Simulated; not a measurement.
The structure below was handed to an optimiser as a first guess. C2H4Ga2 (intended: SMILES [GaH2][C]#[C][GaH2]), every atom displaced at random, sigma 0.10 A.

```xyz
8

Ga     2.2707     0.3097     0.8179
C      0.6113    -0.2238     0.2907
C     -0.4879    -0.3260    -0.0324
Ga    -2.2516    -0.7507    -0.5708
H      3.5225    -0.5749     0.5518
H      2.7561     1.8676     0.5084
H     -2.8352     0.2608    -2.1181
H     -3.5859    -0.5627     0.5525
```
Charge 0, spin multiplicity 1.

Method: PBE/def2-TZVP, restricted as run.

After 12 energy evaluations the energy has fallen by 2.23 eV and the intended bonds are there. Against the start: Newly counted as bonds: Ga4–H7 (1.94 → 1.57 Å). The end point (D2d): minimum.

Final geometry:
```xyz
8

Ga     2.4409     0.3886     0.5780
C      0.5938     0.0948     0.1407
C     -0.5940    -0.0933    -0.1414
Ga    -2.4409    -0.3887    -0.5779
H      3.4067    -0.8476     0.5689
H      2.8938     1.8505     0.9223
H     -2.8718    -0.2711    -2.0817
H     -3.4286    -0.7331     0.5911
```

Bonds are judged by distance (1.2 times the sum of covalent radii, 1.32 for bridging hydrogen, 1.5 where pieces are held stiffly; atoms across a flat four-ring of two O, N, S or halogen bridges, and doubly bridged s-block atoms, are not joined).
